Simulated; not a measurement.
Reactions of C2H10SiSn (`[CH3][SnH]([CH3])[SiH3]`).

Computed with an electronic-structure code on PBE0-D4/def2-TZVP structures; ΔE is electronic, products minus reactants. CCSD(T)/CBS adds triple-zeta CCSD(T) − MP2 to the extrapolated MP2 energy (def2 sets, frozen cores). This one scheme is used for every species. DFT in def2-TZVPP. def2 core potentials past Kr. For Sn outer-core shells are correlated without core-valence functions, which leaves a few kJ/mol of doubt a bond. One conformer a species, not always the lowest.

| reaction | CCSD(T)/CBS(def2) (kJ/mol) |
| --- | --- |
| `[CH3][SnH]([CH3])[SiH3]` + `[AlH2][O]C[SiH3]` → `[AlH2][O]C[SiH2][SiH3]` + `[CH3][SnH2][CH3]` | 29 |
| `[CH3][SnH]([CH3])[SiH3]` + `BBN` → `[BH2][SnH]([CH3])[SiH3]` + `CBN` | -32 |
| `[CH3][SnH]([CH3])[SiH3]` + `OC(S)S` → `[CH3][SnH2][SiH3]` + `CSC(O)S` | ? |
| `[CH3][SnH]([CH3])[SiH3]` + `COCS` → `[CH3][SnH]([CH3])[CH3]` + `[SiH3]OCS` | -118 |

Question: Fill in the missing values. (An estimate is asked.)

Answer: the program gave: `[CH3][SnH]([CH3])[SiH3]` + `OC(S)S` → `[CH3][SnH2][SiH3]` + `CSC(O)S`: +33.9 kJ/mol.

Largest T1 diagnostic: 0.014, for `[AlH2][O]C[SiH2][SiH3]`.

Wall times of runs on species here: PBE0-D4/def2-TZVP vibrational analysis (8 runs), 49 s to 3.6 min each. They ran on 2 to 4 threads of various Arm Neoverse and Intel Xeon processors (where recorded). Some shared hosts; development build.
